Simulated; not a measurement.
Reactions of `C[SiH](S)[SeH]`.

Computed with an electronic-structure code on PBE0-D4/def2-TZVP structures; ΔE is electronic, products minus reactants. CCSD(T)/CBS is the MP2 limit (def2-TZVPP, def2-QZVPP) plus CCSD(T) − MP2 in def2-TZVPP, frozen cores. This one scheme is used for every species. Triplets are unrestricted, without spin–orbit coupling. For Se outer-core shells are correlated without core-valence functions, which leaves a few kJ/mol of doubt a bond. Scalar relativity is left out up to krypton. Each species was taken in one conformer, which may not be the lowest.

```
                                             reaction  HF/CBS(def2) (kJ/mol)
      `C[SiH](S)[SeH]` + CH₃SH → `CS[SiH](C)S` + H₂Se                      5
`C[SiH](S)[SeH]` + SiH₄ → `C[SiH]([SiH3])[SeH]` + H₂S                     69
     `C[SiH](S)[SeH]` + `C#N` → `C[SiH](S)C#N` + H₂Se                     12
      `C[SiH](S)[SeH]` + H–F → `C[SiH](F)[SeH]` + H₂S                   -106
   `C[SiH](S)[SeH]` + CH₃OH → `CO[SiH](C)[SeH]` + H₂S                    -56
         `C[SiH](S)[SeH]` + H₂ → `S[SiH2][SeH]` + CH₄                    -43
`C[SiH](S)[SeH]` → `[CH2]` (triplet) + `S[SiH2][SeH]`                    332
      `C[SiH](S)[SeH]` + NH₃ → `C[SiH](N)[SeH]` + H₂S                     -6
        `C[SiH](S)[SeH]` + HCl → `C[SiH](S)Cl` + H₂Se                    -50
         `C[SiH](S)[SeH]` + H₂O → `C[SiH](O)S` + H₂Se                    -59
```

Q: Give the CCSD(T)/CBS values in the same order. (Estimate.)

A: Computed: -1, 62, 25, -77, -43, -16, 487, 9, -35, -34 kJ/mol.

Largest T1 diagnostic: 0.014, for `C#N`.

Wall-clock times of runs on species here (2 to 13 atoms): PBE0-D4/def2-TZVPP single point (23 runs), 0.05 to 4.9 s each on 2 to 4 threads, plus one NVIDIA H100 GPU for one of the runs; MP2/def2-QZVPP single point (10 runs), 8 to 36 s each on 2 to 4 threads, plus one NVIDIA H100 GPU for one of the runs. They ran on various AMD EPYC, Arm Neoverse and Intel Xeon processors (where recorded). Some hosts and some GPUs were shared, and the program was a development build.
